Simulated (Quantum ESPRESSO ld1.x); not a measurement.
ld1.x (Quantum ESPRESSO 7.5) input

```
 &input
    zed=90.0,
    iswitch=1,
    rel=1,
    dft='REVPBE',
    config='[Rn] 6d1 7s2',
    prefix='ld1',
    max_out_wfc=37,
    file_charge='ld1.rho',
 /
```

Command: `OMP_NUM_THREADS=1 ld1.x < ld1.in > ld1.out`

It prints:

```
     Program LD1 v.7.5 starts

     --------------------------- All-electron run ----------------------------

     scalar relativistic calculation

     atomic number is 90.00
     dft =REVPBE   lsd =0 sic =0 latt =0  beta=0.20 tr2=1.0E-14
     Exchange-correlation= REVPBE
                           (   1   4   4   4   0   0   0)
     mesh =2139 r(mesh) =  99.90206 a.u. xmin = -8.00 dx = 0.00800
     1 Ry =  13.60569312 eV, c = 137.03599908

     n l     nl                  e(Ry)          e(Ha)          e(eV)
     1 0     1S 1( 2.00)     -8090.2730     -4045.1365   -110073.7713
     2 0     2S 1( 2.00)     -1500.6558      -750.3279    -20417.4621
     2 1     2P 1( 6.00)     -1255.1542      -627.5771    -17077.2432
     3 0     3S 1( 2.00)      -376.5309      -188.2655     -5122.9644
     3 1     3P 1( 6.00)      -308.0226      -154.0113     -4190.8604
     4 0     4S 1( 2.00)       -95.0925       -47.5462     -1293.7988
     4 1     4P 1( 6.00)       -72.7058       -36.3529      -989.2124
     3 2     3D 1(10.00)      -246.7783      -123.3891     -3357.5896
     5 0     5S 1( 2.00)       -21.3716       -10.6858      -290.7751
     5 1     5P 1( 6.00)       -14.5586        -7.2793      -198.0793
     4 2     4D 1(10.00)       -49.5521       -24.7760      -674.1900
     6 0     6S 1( 2.00)        -3.9167        -1.9584       -53.2896
     5 2     5D 1(10.00)        -7.2326        -3.6163       -98.4045
     4 3     4F 1(14.00)       -24.7635       -12.3817      -336.9241
     6 1     6P 1( 6.00)        -2.2472        -1.1236       -30.5753
     6 2     6D 1( 1.00)        -0.6967        -0.3484        -9.4798
     7 0     7S 1( 2.00)        -0.7373        -0.3687       -10.0316

     final scf error:  1.7E-16 reached in  30 iterations

     Etot =  -52895.776859 Ry,  -26447.888429 Ha, -719683.707441 eV

     Ekin =   61734.437728 Ry,   30867.218864 Ha,  839939.814845 eV
     Encl = -133421.687526 Ry,  -66710.843763 Ha,-1815294.536434 eV
     Eh   =   19698.889724 Ry,    9849.444862 Ha,  268017.048447 eV
     Exc  =    -907.416784 Ry,    -453.708392 Ha,  -12346.034299 eV

     normalization and overlap integrals

     s(1S/1S) =  1.000000  <r> =   0.0141  <r2> =    0.0003  r(max) =   0.0085
     s(1S/2S) = -0.051335
     s(1S/3S) = -0.022465
     s(1S/4S) = -0.011363
     s(1S/5S) = -0.005620
     s(1S/6S) = -0.002535
     s(1S/7S) = -0.000983
     s(2S/2S) =  1.000000  <r> =   0.0592  <r2> =    0.0042  r(max) =   0.0500
     s(2S/3S) = -0.014741
     s(2S/4S) = -0.007090
     s(2S/5S) = -0.003466
     s(2S/6S) = -0.001559
     s(2S/7S) = -0.000604
     s(2P/2P) =  1.000000  <r> =   0.0549  <r2> =    0.0037  r(max) =   0.0423
     s(2P/3P) = -0.011168
     s(2P/4P) = -0.005119
     s(2P/5P) = -0.002388
     s(2P/6P) = -0.000977
     s(3S/3S) =  1.000000  <r> =   0.1527  <r2> =    0.0267  r(max) =   0.1414
     s(3S/4S) = -0.005256
     s(3S/5S) = -0.002470
     s(3S/6S) = -0.001102
     s(3S/7S) = -0.000427
     s(3P/3P) =  1.000000  <r> =   0.1565  <r2> =    0.0284  r(max) =   0.1437
     s(3P/4P) = -0.004330
     s(3P/5P) = -0.001942
     s(3P/6P) = -0.000789
     s(4S/4S) =  1.000000  <r> =   0.3316  <r2> =    0.1240  r(max) =   0.3148
     s(4S/5S) = -0.001796
     s(4S/6S) = -0.000781
     s(4S/7S) = -0.000301
     s(4P/4P) =  1.000000  <r> =   0.3565  <r2> =    0.1442  r(max) =   0.3356
     s(4P/5P) = -0.001444
     s(4P/6P) = -0.000573
     s(3D/3D) =  1.000000  <r> =   0.1422  <r2> =    0.0236  r(max) =   0.1167
     s(3D/4D) = -0.003182
     s(3D/5D) = -0.001255
     s(3D/6D) = -0.000378
     s(5S/5S) =  1.000000  <r> =   0.6972  <r2> =    0.5430  r(max) =   0.6572
     s(5S/6S) = -0.000508
     s(5S/7S) = -0.000193
     s(5P/5P) =  1.000000  <r> =   0.7848  <r2> =    0.6909  r(max) =   0.7351
     s(5P/6P) = -0.000364
     s(4D/4D) =  1.000000  <r> =   0.3706  <r2> =    0.1581  r(max) =   0.3383
     s(4D/5D) = -0.001039
     s(4D/6D) = -0.000307
     s(6S/6S) =  1.000000  <r> =   1.5307  <r2> =    2.6130  r(max) =   1.4165
     s(6S/7S) = -0.000108
     s(5D/5D) =  1.000000  <r> =   0.9285  <r2> =    0.9788  r(max) =   0.8354
     s(5D/6D) = -0.000187
     s(4F/4F) =  1.000000  <r> =   0.3702  <r2> =    0.1610  r(max) =   0.2953
     s(6P/6P) =  1.000000  <r> =   1.8616  <r2> =    3.8872  r(max) =   1.6756
     s(6D/6D) =  1.000000  <r> =   2.8468  <r2> =    9.3198  r(max) =   2.3448
     s(7S/7S) =  1.000000  <r> =   3.7159  <r2> =   15.4098  r(max) =   3.3608

     ------------------------ End of All-electron run ------------------------
```

Run on one thread of a shared host, so times are rough (Intel(R) Xeon(R) Processor @ 2.60GHz): 0.75 s of CPU time, 0.78 s wall, 30 iterations on 2139 mesh points.
